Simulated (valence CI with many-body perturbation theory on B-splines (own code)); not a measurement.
**Valence orbitals of Mc¹⁰¹⁺**

Calculated by relativistic CI+MBPT: four valence electrons over a frozen Dirac-Fock core [Ne], a basis of 11 s, 11 p, 9 d, 7 f, 5 g, 2 h, 1 i functions for each j, with the one-electron correlation potential Σ1, the two-electron term Σ2, the three-electron term Σ3, Breit, model QED; selected CI, second order for the rest (own B-spline code, finite nucleus).

No measured spectrum was set against this ion. As an estimate, large intervals hold to a few tenths of a per cent, small ones and those within an open d or f shell to about a per cent. The start configuration was taken from a lighter ion of the sequence.

These are the spectroscopic orbitals of the CI (the correlating ones are not listed), shaped by the core and the other valence electrons. h is the expectation value of the core's Dirac-Fock operator, without the valence repulsion; Σ1 is computed up to l = 3 at one energy for each symmetry, that of its lowest orbital but kept below the first core excitation, so for empty shells it is not the orbital's own correlation shift; Breit and QED include the response of the core.

```tsv
Orbital	h (hartree)	Σ1 (cm⁻¹)	Breit (cm⁻¹)	QED (cm⁻¹)	⟨r⟩ (bohr)
3s1/2	-808.19	-10826	284593	234421	0.09646
4s1/2	-427.73	-3556	104628	91014	0.1846
5s1/2	-263.08	-1615	48344	43726	0.3025
6s1/2	-177.71	-873	26537	24252	0.4497
3p1/2	-797.19	-15530	481922	69492	0.08833
4p1/2	-423.3	-5153	177610	26346	0.1774
5p1/2	-260.92	-2367	80365	12654	0.2959
6p1/2	-176.5	-1287	44171	7018	0.4438
3p3/2	-663.75	-8423	163506	61280	0.1091
4p3/2	-369.21	-3162	65592	25229	0.2055
5p3/2	-234.04	-1535	40691	12685	0.3316
6p3/2	-161.29	-862	23135	7248	0.4869
3d3/2	-651.49	-12130	162806	863	0.09168
4d3/2	-364.54	-3670	63016	1510	0.1892
5d3/2	-231.76	-1673	30852	996	0.3162
3d5/2	-627.87	-8193	76199	10182	0.09717
4d5/2	-354.33	-2422	27954	5135	0.1961
5d5/2	-226.51	-1106	14317	2797	0.3245
4f5/2	-352.21	-2472	5792	-1292	0.1689
5f5/2	-225.44	-1228	4048	-629	0.2979
4f7/2	-347.77	-2107	2283	1040	0.1724
5f7/2	-223.15	-1032	1563	565	0.3019
5g7/2	-222.97		132	-389	0.2640
5g9/2	-221.65		43.6	303	0.2665
```

Among the shells of the start configuration 3s2 3p2, Σ1 is largest in size for 3p1/2, where it is 0.0089 % of h.

Lowest root of each symmetry, sizes in configuration state functions:

```
J  Parity  Roots  Reference  Variational  Second order  Change by selected CI (cm⁻¹)  Change by second order (cm⁻¹)
0    even      9         34        16443         16220                        -35533                              0
1    even     11         65        40000         49051                        -27797                             -4
2    even     17         89        39995        103133                        -28353                            -52
3    even     10         64        39998         85539                        -35146                            -36
4    even      6         44        39999         99832                        -27847                            -40
5    even      2         17        22687         66489                        -25182                            -14
0     odd      5         30        14070         14667                        -23804                             -2
1     odd     11         79        39997         39319                        -32034                             -3
2     odd     13         96        39997         73133                        -29056                            -31
3     odd      9         83        39996        104060                        -33095                            -47
4     odd      4         54        39772         79456                        -23995                            -11
5     odd      1         26        19269         69972                        -31086                            -15
```

Time and hardware: the run behind this needed 3.2 min (wall time) on one thread of Arm Neoverse V2. The host was shared with other jobs.
